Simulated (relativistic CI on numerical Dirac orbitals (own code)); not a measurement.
**Calculated levels, Ts113+**

Computed by Dirac-Coulomb-Breit CI, KLI orbitals optimised for each configuration, model QED (radiative potential, 1s self-energy scaled to tabulated hydrogen-like ionisation energies up to Z = 110 and extrapolated), unscaled Slater integrals (own radial code, finite nucleus).

Configuration list (outside the closed core 1s2): 2s2, 2s 2p, 2p2, 2p 3s, 2s 3s, 2p 3p, 2s 3p, 2s 3d, 2s 4s, 2s 4p, 2s 4d, 2s 4f, 3s2, 3s 3p, 3p2. Levels of other configurations are missing.

```csv
No.,Configuration,Term,J,E (10³ cm⁻¹),%,Landé g,Lifetime (s)
1,2s2,1S,0,0,96,,
2,2s 2p,3P°,0,1514,100,,
3,2s 2p,3P°,1,1785,67,1.175,7.67e-10
4,2p2,3P,0,5442,65,,1.31e-11
5,2s 2p,3P°,2,121735,100,1.387,7.80e-14
6,2s 2p,1P°,1,123224,67,1.082,4.44e-16
7,2p2,3P,1,124521,100,1.420,5.89e-16
8,2p2,1D,2,124560,66,1.054,6.04e-16
9,2p2,3P,2,245451,66,1.235,2.98e-16
10,2p2,1S,0,246539,67,,2.86e-16
11,2s 3s,3S,1,292112,100,1.885,2.60e-16
12,2s 3p,3P°,1,292848,62,1.219,1.94e-16
13,2s 3s,1S,0,292863,97,,3.38e-16
14,2s 3p,3P°,0,293004,99,,1.11e-14
15,2p 3s,3P°,0,294056,99,,3.38e-16
16,2p 3p,3D,1,294059,74,0.554,1.26e-16
17,2p 3s,3P°,1,294095,63,1.220,2.80e-16
18,2p 3p,3P,0,295440,65,,1.17e-16
19,2s 3p,3P°,2,328651,100,1.428,2.93e-15
20,2s 3p,1P°,1,328801,67,1.152,4.45e-16
21,2s 3d,3D,2,329036,61,1.030,6.67e-17
22,2s 3d,3D,1,329060,99,0.491,7.16e-17
23,2p 3p,3D,2,330278,50,1.092,9.48e-16
24,2p 3p,3P,1,330311,49,1.480,6.14e-16
25,2s 3d,3D,3,335957,100,1.273,9.28e-17
26,2s 3d,1D,2,336169,61,1.044,9.00e-17
27,2s 4s,3S,1,388158,100,1.903,4.33e-16
28,2s 4s,1S,0,388434,100,,4.50e-16
29,2s 4p,3P°,1,388437,67,1.235,3.05e-16
30,2s 4p,3P°,0,388477,100,,7.84e-16
```

Energies count from the lowest computed level; ° marks odd parity; lifetimes are radiative, by E1, M1, E2, M2 decay to levels of this space only; some are left blank where a channel outside the calculation adds to the decay or the decay crosses a small, uncertain gap.

The mean weight of the leading LS term, summed over parents, in these 30 levels is 80 %, and that of the leading jj configuration (from the same eigenvectors) 99 %, so jj coupling describes them better and the LS labels are nominal.

At this charge energies of transitions that change n are usually good to better than 1 %, and those within a shell (Δn = 0) to a few per cent.

LS names give the leading component of a level, which can be under half, so a name can repeat, a term be missing and a line seem to break the LS rules.

The run behind this took 1.3 s of wall time on one thread (processor not recorded).
